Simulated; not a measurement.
Reaction (redistribution): `[Cl][AlH][GeH3]` + `CO[SiH2][AlH2]` → `C[O][AlH][Cl]` + `[AlH2][SiH2][GeH3]`

Calculated with an electronic-structure code (gas phase, PBE0-D4/def2-TZVP geometries, no zero-point term in ΔE). CCSD(T)/CBS is the MP2 limit (def2-TZVPP, def2-QZVPP) plus CCSD(T) − MP2 in def2-TZVPP, frozen cores. Functionals use def2-TZVPP. B3LYP here is the variant with VWN-RPA as its local correlation; programs differ in this. HSE06 is defined as in plane-wave codes. For Ge outer-core shells are correlated without core-valence functions, which leaves a few kJ/mol of doubt a bond. Scalar relativity is left out up to krypton. Each species was taken in one conformer, which may not be the lowest.

`[Cl][AlH][GeH3]`:

```xyz
7

Cl    0.024   -1.594   -2.463
Al   -0.049    0.199   -1.368
Ge    0.030    0.007    1.090
H    -0.148    1.533   -2.209
H    -1.154   -0.826    1.616
H     1.320   -0.699    1.547
H    -0.022    1.380    1.786
```

`CO[SiH2][AlH2]`:

```xyz
11

C     0.672   -1.731    1.033
O     0.721   -0.532    0.295
Si   -0.657    0.273   -0.142
Al   -0.035    2.291   -1.401
H     1.694   -2.071    1.207
H     0.132   -2.515    0.488
H     0.182   -1.584    2.003
H    -1.541   -0.640   -0.938
H    -1.459    0.596    1.084
H     1.479    2.670   -1.691
H    -1.188    3.245   -1.939
```

`C[O][AlH][Cl]`:

Z-matrix (Å, degrees):
```
C
O 1 1.400
H 1 1.094 2 109.9
H 1 1.096 2 112.3 3 120.6
H 1 1.094 2 109.8 3 -118.7
Al 2 1.672 1 136.5 3 -120.3
Cl 6 2.097 2 118.9 1 -0.0
H 6 1.563 2 119.8 1 180.0
```

`[AlH2][SiH2][GeH3]`:

Cartesian coordinates in Å:
```
Al -0.038 1.058 -1.974
Si 0.939 -0.324 -0.209
Ge -0.620 -0.548 1.586
H -0.908 0.390 -3.122
H 0.135 2.636 -1.943
H 2.181 0.270 0.365
H 1.269 -1.702 -0.674
H -0.053 -1.406 2.729
H -0.986 0.835 2.155
H -1.920 -1.207 1.088
```

```csv
level,ΔE (kcal/mol),difference from CCSD(T)/CBS
LDA (SPW92),-15.5,-0.5
PBE-D4,-15.5,-0.5
revPBE-D4,-15.3,-0.3
BLYP-D4,-15.3,-0.3
r2SCAN-D4,-16.3,-1.3
B97M-V,-16.2,-1.2
PBE0-D4,-15.3,-0.3
B3LYP-D4,-15.1,-0.1
r2SCANh-D4,-16.2,-1.2
r2SCAN0-D4,-16.0,-1.0
HSE06-D4,-15.2,-0.2
CAM-B3LYP-D4,-14.8,0.2
ωB97M-V,-15.0,0.0
B2PLYP,-15.2,-0.2
PBE-QIDH,-15.4,-0.4
PBE,-15.2,-0.2
revPBE,-15.1,-0.1
BLYP,-14.7,0.3
r2SCAN,-16.2,-1.2
PBE0,-15.0,0.0
r2SCANh,-16.1,-1.1
r2SCAN0,-15.9,-0.9
HSE06,-15.0,0.0
BHLYP,-14.2,0.8
CAM-B3LYP,-14.5,0.5
LC-ωPBE,-15.3,-0.3
RPA@PBE/def2-TZVPP,-14.5,0.5
HF/def2-SVP,-15.9,-0.9
MP2/def2-SVP,-19.2,-4.2
CCSD/def2-SVP,-18.0,-3.0
CCSD(T)/def2-SVP,-18.1,-3.1
MP2/def2-TZVPP,-16.2,-1.2
SCS-MP2/def2-TZVPP,-15.2,-0.2
CCSD/def2-TZVPP,-15.0,0.0
CCSD(T)/def2-TZVPP,-15.4,-0.4
HF/def2-QZVPP,-12.7,2.3
MP2/def2-QZVPP,-16.0,-1.0
SCS-MP2/def2-QZVPP,-15.0,0.0
MP2/CBS(def2),-15.9,-0.9
CCSD/CBS(def2),-14.6,0.4
CCSD(T)/CBS,-15.0,0
```

Largest T1 diagnostic among the species: 0.012.

In def2-TZVPP, CCSD(T) changes the Hartree–Fock value by −2.6 kcal/mol (the triples alone add −0.4 kcal/mol) and MP2 changes it by −3.4 kcal/mol. At CCSD(T), def2-SVP lies −3.1 kcal/mol from the extrapolated value and def2-TZVPP −0.4 kcal/mol. Leaving LDA and LC-ωPBE aside and taking each functional with its dispersion term where it has one, the values, not all of them listed here, spread over 1.6 kcal/mol, from r2SCAN-D4 to ωB97X-V.

CCSD(T)/CBS has its own doubt, a few kJ/mol and more with outer-core shells, so smaller differences from it don't rank the levels.

Wall times of runs on species here (7 to 11 atoms): BLYP-D4/def2-TZVPP single point (4 runs), 1.1 to 3.4 s each; CCSD(T)/def2-SVP single point (4 runs), 1.7 to 4.5 s each; CAM-B3LYP-D4/def2-TZVPP single point (4 runs), 2.2 to 6 s each; r2SCANh-D4/def2-TZVPP single point (4 runs), 3.8 to 8 s each; wB97M-V/def2-TZVPP single point (4 runs), 6.5 to 20 s each; PBE0-D4/def2-TZVP vibrational analysis (4 runs), 51 s to 3.5 min each. They ran on 2 threads of Arm Neoverse V1 or Arm Neoverse V2 (where recorded). Some hosts were shared, and the program was a development build.
